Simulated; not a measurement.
```yaml
crystal:
  periodic: [false, false, false]
  atoms:
    - {symbol: F, position_ang: [3.245409, -2.759942, -0.515111]}
    - {symbol: Zn, position_ang: [1.671108, -1.480225, -0.248873]}
    - {symbol: C, position_ang: [0.490275, -0.111479, -0.070039]}
    - {symbol: C, position_ang: [-0.652689, 0.043132, -0.562365]}
    - {symbol: C, position_ang: [-1.197921, 1.008128, 0.269198]}
    - {symbol: S, position_ang: [0.256259, 0.722133, 1.277252]}
    - {symbol: H, position_ang: [-0.923239, -0.166051, -1.477544]}
    - {symbol: H, position_ang: [-1.152694, 2.276828, -0.049734]}
    - {symbol: H, position_ang: [-2.198850, 0.918771, 0.913393]}
basis:
  gaussian: {orbitals: aug-cc-pVDZ}
magnetization: {spin_polarized: true, initial_magnetization: 3}
hamiltonian: {xc: {name: wPBEh}}
scf: {lower_state_search: full}
```

```sh
$ dft run in.yaml --threads 4 --pin off --events-out ev --progress --plain --max-ram 10444MiB
```

Q: How does the program answer? (Estimate.)

A: The calculation gave: The program refused the input.
```
Error: a molecule whose nuclei and cores have a total charge of 76 cannot have a net charge of 0 together with 3 unpaired electrons
```
